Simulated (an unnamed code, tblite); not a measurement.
Cost and result up the ladder for [RuCp2]+ (C10H10Ru⁺) (21 atoms). The state is a doublet with charge 1. Geometry: r2SCAN-D4/def2-SVP.

```
atom   x (Å)   y (Å)   z (Å)
 Ru1   0.000   0.000   0.000
  C2   1.722   1.351  -0.455
  C3   1.071   1.063  -1.692
  C4   1.132  -0.347  -1.899
  C5   1.823  -0.941  -0.791
  C6   2.191   0.116   0.109
  H7   1.831   2.342  -0.011
  H8   0.597   1.790  -2.352
  H9   0.707  -0.882  -2.751
 H10   2.060  -1.999  -0.670
 H11   2.758   0.004   1.034
 C12  -1.056  -1.023   1.723
 C13  -1.684  -1.371   0.490
 C14  -2.183  -0.168  -0.119
 C15  -1.855   0.928   0.749
 C16  -1.161   0.390   1.883
 H17  -0.569  -1.713   2.414
 H18  -1.765  -2.379   0.081
 H19  -2.745  -0.102  -1.052
 H20  -2.117   1.974   0.590
 H21  -0.757   0.966   2.719
```

The unnamed code on 4 threads of Intel Xeon on a shared host. Times are rough, summed over both states, and most runs start from the orbitals of an earlier one. PBE0-D4/def2-TZVP serves as the yardstick here, not as an exact answer. The other state is a quartet at its own geometry.

In the def2 sets Ru takes a core potential; there is no spin–orbit coupling. The xTB rows come from tblite. HOMO above LUMO, or a gap near zero within one spin, warns that the state may not be the lowest or that an electron is smeared out.

Run but left out: MP2/def2-SVP (quartet: ⟨S²⟩ 3.98, where a pure state has 3.75).

xTB has no spin-polarisation term.

```csv
level,functions,wall time,quartet − doublet (eV),difference from PBE0-D4/def2-TZVP (eV),remarks
GFN2-xTB,59,–,2.00,0.04,–
GFN1-xTB,69,–,2.15,0.19,–
PBE-D4/def2-TZVP (with forces),410,50 s,1.86,-0.09,gap within one spin near zero (doublet)
r2SCAN-D4/def2-TZVP,410,89 s,1.78,-0.18,–
PBE0-D4/def2-TZVP,410,2.9 min,1.96,0.00,–
BHLYP-D4/def2-TZVP,410,4.9 min,1.87,-0.09,–
```
